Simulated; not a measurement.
Ideal-gas functions of FH$_{4}$SbSi (`F[SiH2][SbH2]`) at 400 K and 1 bar, from a frequency run at PBE0-D4/def2-TZVP.

Molar mass 172.88 g/mol, point group C1 (symmetry number 1), electronic degeneracy 1, moments of inertia 33.214, 299.737, 321.205 u Å². Harmonic wavenumbers (cm⁻¹, unscaled): 91, 147, 309, 397, 511, 601, 730, 827, 849, 877, 945, 1956, 1968, 2217, 2234.

Use S(trans) = R[1.5 ln M + 2.5 ln T − 1.1517]; rotational temperatures θ = 24.2544 K / I; S(rot) = R[ln(√π/σ · √(T³/θAθBθC)) + 1.5]; for each mode x = 1.438777 ν̃/T, S = R[x/(eˣ − 1) − ln(1 − e⁻ˣ)] and H = RT x/(eˣ − 1); 1 cm⁻¹ = 0.0119627 kJ/mol; R = 8.31446 J/(mol·K).

Problem. By hand: the entropy, in J/(mol·K).

Solution. Translation 179.2. Rotation: θ = 0.7302, 0.0809, 0.0755 K, giving 114.5. Vibration, mode by mode: 17.64, 13.71, 7.85, 6.02, 4.33, 3.36, 2.33, 1.77, 1.66, 1.53, 1.26, 0.06, 0.06, 0.03, 0.02, in all 61.6. Electronic 0.0. Sum 355.3 J/(mol·K).

Problem. By hand: H − E and G − E in kJ/mol, counted from the electronic energy.

Solution. Zero-point energy ½ × 14659 × 0.0119627 = 87.7; thermal vibration 13.4; translation, rotation and pV give 4 RT = 13.3. H − E = 114.4 kJ/mol, and G − E = 114.4 − 400 × 355.3/1000 = -27.7 kJ/mol.

Vibration gives 17 % of the entropy, 31.3 J/(mol·K) of it from the modes under 150 cm⁻¹: soft modes count most, and the harmonic formula is weakest for them. The sum counts one conformer and one mirror image; others add a mixing term.

Wall times of runs on this molecule (7 atoms): PBE0-D4/def2-TZVP relaxation, 22 s; PBE0-D4/def2-TZVP vibrational analysis, 88 s. They ran on 2 threads of Arm Neoverse V1. The hosts were shared, so the times are rough. The program was a development build.
